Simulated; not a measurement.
Reactions of `NB[SeH]`.

Calculated with an electronic-structure code (gas phase, PBE0-D4/def2-TZVP geometries, no zero-point term in ΔE). CCSD(T)/CBS adds triple-zeta CCSD(T) − MP2 to the extrapolated MP2 energy (def2 sets, frozen cores). This one scheme is used for every species, atoms too. No spin–orbit coupling; open shells (•) take unrestricted orbitals. Spin–orbit coupling would lower the free atoms: a little for B; clearly for Se. Elements past krypton have def2 core potentials. For Ga, Ge, Sb, Se outer-core shells are correlated without core-valence functions, so the limit isn't a true one: a few kJ/mol of doubt a bond, and 10 to 20 or more in all where bonds break to atoms. Scalar relativity is left out up to krypton. One conformer a species, not always the lowest.

| reaction | HF/CBS(def2) (kcal/mol) | CCSD/CBS(def2) (kcal/mol) | CCSD(T)/CBS(def2) (kcal/mol) |
| --- | --- | --- | --- |
| `NB[SeH]` + `CC(C)(C)CO` → `NB([SeH])CO` + `CC(C)C` | -5.7 | -4.4 | -4.0 |
| `NB[SeH]` → B• + 4 H• + N• + Se• | 406.0 | 558.5 | 567.1 |
| `NB[SeH]` + `C[O][GeH2][Cl]` → `C[O][GeH]([Cl])[SeH]` + `BN` | -2.3 | -3.2 | -3.5 |
| `NB[SeH]` + HCl → `NBCl` + H₂Se | -9.3 | -6.6 | -6.4 |
| `NB[SeH]` + `C=[N][SbH2]` → `C=NB[SeH]` + `[NH2][SbH2]` | 8.9 | 8.6 | 8.7 |
| `NB[SeH]` + `OCF` → `NBOCF` + H₂Se | -16.2 | -12.4 | -11.8 |
| `NB[SeH]` + `[CH3][Ga]([OH])[OH]` → `CBN` + `[OH][Ga]([OH])[SeH]` | -13.6 | -9.7 | -9.3 |
| `NB[SeH]` + H₂ → H₂Se + `BN` | 4.0 | 9.0 | 10.2 |
| `NB[SeH]` + `C=N` → `C=NB[SeH]` + NH₃ | 9.8 | 7.8 | 7.3 |
| `NB[SeH]` + `CCN` → `C[SeH]` + `NBCN` | 19.6 | 20.3 | 20.5 |

Largest T1 diagnostic: 0.015, for `C=[N][SbH2]`.

Wall times of runs on species here (2 to 18 atoms): PBE0-D4/def2-TZVP relaxation (24 runs), 0.15 s to 2 min each on 2 to 4 threads, plus one NVIDIA H100 GPU for 3 of the runs; PBE0-D4/def2-TZVP vibrational analysis (20 runs), 0.15 s to 2.8 min each on 2 to 4 threads, plus one NVIDIA H100 GPU for one of the runs. They ran on various AMD EPYC, Arm Neoverse and Intel Xeon processors (where recorded). Some hosts and some GPUs were shared, so the times are rough. The program was a development build.
